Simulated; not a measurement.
Values are calculated unless marked as measured or tabulated.
Problem. All-electron atom: Lv- in [Rn] 5f14 6d10 7s2 7p5. Level of theory: scalar-relativistic Kohn-Sham, PBE, spin-polarised, spherical densities, point nucleus; open shells are filled with parallel spins first (spin-orbit coupling, left out, can overturn this in heavy ions); hard spherical wall at 3 bohr (a radial shooting solver on a logarithmic mesh with Libxc functionals). Some entries of the table are withheld. Estimate them.

orbital,occ.,eigenvalue (eV),<r> (bohr),<1/r> (bohr^-1)
1s up,1,-214605.0,0.008997,215.9
1s down,1,-214605.0,0.008997,215.9
2s up,1,-44529.91,0.03798,50.55
2s down,1,-44529.89,0.03798,50.55
2p up,3,-32061.82,0.03967,32.96
2p down,3,-32061.80,0.03967,32.96
3s up,1,-12005.68,0.10000,17.59
3s down,1,-12005.65,0.1000,17.59
3p up,3,-8707.258,0.1118,12.92
3p down,3,-8707.238,0.1118,12.92
3d up,5,-6942.870,0.1037,11.53
3d down,5,-6942.851,0.1037,11.53
4s up,1,-3472.957,0.2135,7.603
4s down,1,-3472.930,0.2135,7.603
4p up,3,-2412.140,0.2447,5.901
4p down,3,-2412.112,0.2447,5.901
4d up,5,-1742.142,0.2531,5.254
4d down,5,-1742.113,0.2531,5.254
4f up,7,-1139.221,0.2393,4.879
4f down,7,-1139.193,0.2393,4.879
5s up,1,-913.9771,0.4189,3.597
5s down,1,-913.9234,0.4189,3.597
5p up,3,-559.2059,0.4932,2.841
5p down,3,-559.1580,0.4932,2.841
5d up,5,-311.8564,0.5538,2.432
5d down,5,-311.7981,0.5537,2.432
6s up,1,-158.0533,0.8382,1.663
6s down,1,-157.9221,0.8383,1.663
5f up,7,-88.2527,0.6430,2.012
5f down,7,-88.1734,0.6429,2.012
6p up,3,-59.2111,1.064,1.246
6p down,3,-59.0976,1.064,1.246
6d up,5,6.6066,1.400,0.9087
6d down,5,6.8632,1.396,0.9119
7s up,1,(1),1.734,0.7323
7s down,1,(2),1.729,0.7355
7p up,3,37.9215,1.893,0.6804
7p down,2,38.7115,1.891,0.6813
6f up,0,53.9077,1.810,0.6575
6f down,0,54.5302,1.805,0.6605
7d up,0,72.3297,1.859,0.7479
7d down,0,73.0306,1.863,0.7452

Solution. 
(1) 7s up eigenvalue (eV): 10.5029
(2) 7s down eigenvalue (eV): 11.0839

Time and hardware: the calculation behind this took 0.42 s of wall time on one thread (processor not recorded).
